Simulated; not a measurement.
CH$_{4}$F$_{2}$OSi$_{2}$ (`FC1(F)O[SiH2][SiH2]1`), relaxed with RKS PBE0-D4/def2-TZVP in the Gaussian-basis code of the program from a PBE-D4/def2-SVP geometry. The force threshold is 0.005 eV/Å; the program also tests the step.

The species carries charge 0 and has multiplicity 1.

Start:

```xyz
10

F    -2.206   -0.323   -0.602
C    -0.938   -0.718   -0.290
F    -0.981   -2.075   -0.141
O    -0.086   -0.401   -1.349
Si    1.169    0.612   -0.701
Si   -0.109    0.252    1.223
H     1.174    1.951   -1.379
H     2.513   -0.036   -0.860
H     0.412   -0.631    2.320
H    -0.947    1.368    1.779
```

| step | energy (eV) | largest force (eV/Å) | largest move (Å) |
| --- | --- | --- | --- |
| 1 | -24327.5594 | 0.671 | 0.000 |
| 2 | -24327.6011 | 0.438 | 0.023 |
| 3 | -24327.6117 | 0.062 | 0.013 |
| 4 | -24327.6121 | 0.035 | 0.007 |
| 5 | -24327.6121 | 0.012 | 0.001 |
| 6 | -24327.6122 | 0.008 | 0.005 |
| 7 | -24327.6122 | 0.007 | 0.004 |
| 8 | -24327.6122 | 0.004 | 0.003 |

End:

```xyz
10

F    -2.173   -0.309   -0.606
C    -0.921   -0.704   -0.278
F    -0.980   -2.049   -0.142
O    -0.067   -0.397   -1.319
Si    1.155    0.603   -0.701
Si   -0.098    0.259    1.222
H     1.152    1.921   -1.381
H     2.486   -0.032   -0.860
H     0.399   -0.632    2.297
H    -0.951    1.342    1.769
```

Run time 40 s (4 threads of an Arm Neoverse V1 on a shared host); peak host memory 0.66 GiB.
